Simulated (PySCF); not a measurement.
These 8 structures share the formula C8H11NO. Method used: PBE0-D3(BJ)/def2-SVP geometry optimisation, gas phase in PySCF 2.14.0. Energies are electronic, without zero-point or thermal terms, for one conformer each. No frequencies were run at this level. Point groups hold within 0.08 Å.

Problem. Rank from lowest to highest electronic energy at this level (kcal/mol).
A. `[CH:1]#[C:2]/[C:3](=[CH:4]/[NH:5][C:6]([CH3:7])=[O:8])[CH2:9][CH3:10]` with C3–C4–N5–C6 179°, C4–N5–C6–C7 180°, C2–C3–C9–C10 -87°
B. `[CH3:1][N:2]([CH3:3])[c:4]1[cH:5][cH:6][cH:7][cH:8][c:9]1[OH:10]` with C8–C9–O10–H -174° (2-dimethylaminophenol)
C. `[CH3:1][O:2][c:3]1[cH:4][cH:5][c:6]([CH2:7][NH2:8])[cH:9][cH:10]1` with C1–O2–C3–C4 180°, C5–C6–C7–N8 154°, C6–C7–N8–H 174° and -68° (4-methoxybenzylamine)
D. `[CH3:1][C:2]#[C:3][C@H:4]1[CH2:5][CH2:6][C:7](=[O:8])[NH:9][CH2:10]1` with C3–C4–C5–C6 -175°, C4–C5–C6–C7 -47°, C5–C6–C7–O8 -162°, C6–C7–N9–C10 -11°
E. `[CH:1]#[C:2][CH2:3][C:4](=[O:5])[NH:6][C@H:7]([CH3:8])[CH:9]=[CH2:10]` with C2–C3–C4–O5 -175°, C3–C4–N6–C7 179°, C4–N6–C7–C8 -104°, N6–C7–C9–C10 126°
F. `[CH3:1][C:2](=[O:3])[NH:4][C:5]1=[CH:6][CH2:7][CH:8]=[CH:9][CH2:10]1` with C1–C2–N4–C5 180°, C2–N4–C5–C6 178°
G. `[CH2:1]=[N:2][C:3]1=[CH:4][CH:5]=[CH:6][CH2:7][C@H:8]1[O:9][CH3:10]` with C1–N2–C3–C4 50°, C7–C8–O9–C10 -165°, C3–C4–C5–C6 12°, C5–C6–C7–C8 -30°, C6–C7–C8–O9 -78°, N2–C3–C8–C7 156°
H. `[cH:1]1[cH:2][o:3][c:4]([N:5]2[CH2:6][CH2:7][CH2:8][CH2:9]2)[cH:10]1` with O3–C4–N5–C6 2°, C4–N5–C6–C7 -170°, N5–C6–C7–C8 -33°, C6–C7–C8–C9 38°, C7–C8–C9–N5 -27°

Solution. B (0.0), F (1.0), C (7.2), H (10.5), D (19.3), A (38.9), G (46.0), E (48.9).

As drawn, the lowest has an aromatic ring and an O–H bond, which the highest lacks; the highest has a C=O bond, a C≡C bond and an N–H bond, which the lowest lacks. Neighbours under 2.5 kcal/mol apart (CN(C)c1ccccc1O and CC(=O)NC1=CCC=CC1) can change places with a better method, another conformer or zero-point energy.

| SMILES | E (Eh) | E rel (kcal/mol) | dipole (D) | point group | A, B, C (MHz) |
| --- | --- | --- | --- | --- | --- |
| CN(C)c1ccccc1O | -440.63100 | 0.0 | 2.33 | C1 | 2213, 1134, 869.5 |
| CC(=O)NC1=CCC=CC1 | -440.62946 | 1.0 | 3.17 | near Cs | 3421, 761.7, 630.3 |
| COc1ccc(CN)cc1 | -440.61946 | 7.2 | 1.01 | C1 | 3836, 697.2, 600.3 |
| c1coc(N2CCCC2)c1 | -440.61434 | 10.5 | 2.10 | C1 | 3927, 854.9, 720.1 |
| CC#C[C@H]1CCC(=O)NC1 | -440.60017 | 19.3 | 4.28 | C1 | 4424, 587.0, 532.8 |
| C#C/C(=C/NC(C)=O)CC | -440.56900 | 38.9 | 3.97 | C1 | 2202, 688.4, 547.8 |
| C=NC1=CC=CC[C@H]1OC | -440.55762 | 46.0 | 1.74 | C1 | 1657, 1355, 880.7 |
| C#CCC(=O)N[C@H](C)C=C | -440.55300 | 48.9 | 3.00 | C1 | 1890, 792.4, 644.8 |

Time and hardware: 8 timed runs behind this (PBE0-D3(BJ)/def2-SVP geometry optimisation; inputs of 21 atoms) took 2.2 to 4.6 min of wall time each (median 3.2 min), on one thread of Arm Neoverse V1 (where recorded). Some hosts were shared, so the times are rough.
